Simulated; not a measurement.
Neutral rutherfordium: order these configurations by energy. Calculated with a radial shooting solver on a logarithmic mesh with Libxc functionals: scalar-relativistic Kohn-Sham, r2SCAN, spin-polarised, spherical densities, finite nucleus; meta-GGA in the generalised Kohn-Sham scheme; Fermi nuclear charge, rms radius of each element as measured or else 0.836 A^(1/3) + 0.57 fm. Open shells are filled with parallel spins first. [Rn] 5f14 6d1 7s2 7p1; [Rn] 5f14 6d2 7s1 7p1; [Rn] 5f14 6d2 7s2; [Rn] 5f14 6d3 7s1.

Answer. From the lowest, in eV above it: [Rn] 5f14 6d2 7s2 0.000; [Rn] 5f14 6d1 7s2 7p1 1.647; [Rn] 5f14 6d3 7s1 1.863; [Rn] 5f14 6d2 7s1 7p1 3.273.

Timing: 4 timed runs behind this took 0.41 to 5.6 s of wall time each, on one thread (processor not recorded).
